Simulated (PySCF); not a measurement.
An unknown shows these calculated signals:

1H NMR (500 MHz, computed): δ 6.78 (d, 1H), 5.61 (br s, 1H), 5.53 (m, 1H), 5.48 (m, 1H), 5.46 (m, 1H), 5.07 (br s, 1H), 2.08 (s, 3H), 2.01 (d, 1H).

13C{1H} NMR (computed): δ 172.0 (C), 152.5 (C), 146.4 (CH), 127.4 (CH2), 102.5 (CH), 89.5 (C), 23.2 (CH3).

- GIAO PBE0/pcSseg-1 shieldings
- geometry: GFN2-xTB
- run in PySCF 2.14
- single conformer, equivalent nuclei averaged, isolated molecule, relativity neglected

Chemical shifts δ = σref − σ; 1H (σ = 31.72 ppm) and 13C (σ = 186.93 ppm) against TMS, all at this level.

Question: Which of these does the molecule contain: a non-aromatic C=C double bond, a CF3 group, a C≡C triple bond, an aldehyde, a (CH3)2CH unit, a Si–H bond?

Answer: 
- A non-aromatic C=C double bond: yes.
- A CF3 group: no.
- A C≡C triple bond: yes (δC 102.5, 89.5; δH 2.01 (d)).
- An aldehyde: no.
- A (CH3)2CH unit: no.
- A Si–H bond: yes (δH 5.46 (m)).

The data belong to `InChI=1S/C7H10OSi2/c1-4-10-5-7(6(2)3)9-8-10/h1,5,10H,2,9H2,3H3/t10-/m1/s1`; they needn't prove each group on their own.

Carbon signals by region: 1 in the far downfield region (above 160 ppm), 4 in the sp2 and nitrile region (100–160 ppm), 1 at 50–100 ppm, 1 below 50 ppm. Above 160 ppm: 172.0, fully substituted alkene carbon.

Shifts are as computed. Against solution values, carbons near 30 ppm lie about +3 ppm off and those near 130 ppm about +5 ppm. Of 1309 compounds with measured shifts, 239 miss one by over three times the rms of a fit or turn the order of signals round; such compounds aren't used in these exercises. Multiplicities follow the n + 1 count of equivalent neighbours, as no J values were calculated; m marks all less simple cases, F and P coupling included.

The PBE0/pcSseg-1 NMR shielding run behind this (20 atoms in its input) took 92 s (wall time) on one thread of Arm Neoverse N1, with a peak memory of 0.99 GiB. The host was shared, so the time is rough.
